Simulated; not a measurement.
Consider the isomerisation: `COc1cccc(C(=O)O)c1` → `COc1ccc(C(=O)O)cc1`.

Calculated with an electronic-structure code (gas phase, PBE0-D4/def2-TZVP geometries, no zero-point term in ΔE). CCSD(T)/CBS is the MP2 limit (def2-TZVPP, def2-QZVPP) plus CCSD(T) − MP2 in def2-TZVPP, frozen cores. Functionals use def2-TZVPP. B3LYP here is the variant with VWN-RPA as its local correlation; programs differ in this. HSE06 is defined as in plane-wave codes. One conformer a species, not always the lowest.

`COc1cccc(C(=O)O)c1`:

Z-matrix (Å, degrees):
```
C
O 1 1.407
H 1 1.095 2 111.5
H 1 1.095 2 111.5 3 122.2
H 1 1.088 2 106.2 3 -118.9
C 2 1.351 1 117.8 3 -61.1
C 6 1.388 2 124.2 1 -0.0
C 6 1.395 2 116.0 1 180.0
C 7 1.394 6 119.4 2 180.0
H 7 1.080 6 121.5 2 -0.0
C 8 1.381 6 120.2 2 -180.0
H 8 1.083 6 118.4 2 -0.0
C 9 1.387 7 121.0 6 -0.0
C 9 1.480 7 121.2 6 -180.0
H 11 1.084 8 119.5 6 180.0
H 13 1.082 9 119.1 7 -180.0
O 14 1.347 9 113.2 7 -0.1
O 14 1.204 9 124.9 7 179.9
H 17 0.967 14 105.9 9 180.0
```

`COc1ccc(C(=O)O)cc1`:

Cartesian coordinates in Å:
```
C -3.339 0.677 0.158
O -2.520 -0.418 0.499
C -1.197 -0.313 0.284
C -0.431 -1.427 0.639
C 0.931 -1.412 0.455
C 1.562 -0.290 -0.085
C 3.023 -0.327 -0.260
O 3.730 -1.259 0.028
O 3.524 0.808 -0.787
C 0.796 0.814 -0.436
C -0.577 0.811 -0.256
H -3.282 0.900 -0.912
H -3.069 1.571 0.729
H -4.356 0.384 0.411
H -0.936 -2.290 1.057
H 1.537 -2.267 0.726
H 4.478 0.668 -0.854
H 1.279 1.687 -0.856
H -1.152 1.683 -0.537
```

(1) Is it downhill or uphill in electronic energy at CCSD(T)/CBS, and by how much? (An estimate is asked.)

(2) What do these levels give: revPBE-D4, B3LYP-D4, HSE06-D4, ωB97M-V, PBE, BLYP, PBE0, BHLYP, RPA@PBE/def2-TZVPP, SCS-MP2/def2-TZVPP, SCS-MP2/def2-QZVPP, CCSD/CBS(def2)? (Best estimate.)

Largest T1 diagnostic among the species: 0.014.

## Answers

(1) The program gave: Downhill: ΔE = -4.6 kJ/mol.

(2) Computed: revPBE-D4 -5.8, B3LYP-D4 -5.9, HSE06-D4 -6.1, ωB97M-V -5.4, PBE -6.0, BLYP -6.0, PBE0 -6.3, BHLYP -6.9, RPA@PBE/def2-TZVPP -3.7, SCS-MP2/def2-TZVPP -2.3, SCS-MP2/def2-QZVPP -2.5, CCSD/CBS(def2) -5.1 kJ/mol.

In def2-TZVPP, CCSD(T) changes the Hartree–Fock value by +5.2 kJ/mol (the triples alone add +0.5 kJ/mol) and MP2 changes it by +8.0 kJ/mol. Leaving LDA and LC-ωPBE aside and taking each functional with its dispersion term where it has one, the values, not all of them listed here, spread over 1.3 kJ/mol, from BHLYP-D4 to B2PLYP.

Wall-clock times of runs on species here (19 atoms): BHLYP-D4/def2-TZVPP single point (2 runs), 1.9 to 2 s each; LC-wPBE/def2-TZVPP single point (2 runs), 2.3 s each; B3LYP-D4/def2-TZVPP single point (2 runs), 2.7 to 2.9 s each; PBE0-D4/def2-TZVPP single point (2 runs), 2.2 to 4 s each; MP2/def2-QZVPP single point (2 runs), 6 s each; CCSD(T)/def2-TZVPP single point (2 runs), 28 to 32 s each. They ran on one NVIDIA H100 GPU, with 4 threads of AMD EPYC 7R13. The hosts and some GPUs were shared, so the times are rough. The program was a development build.
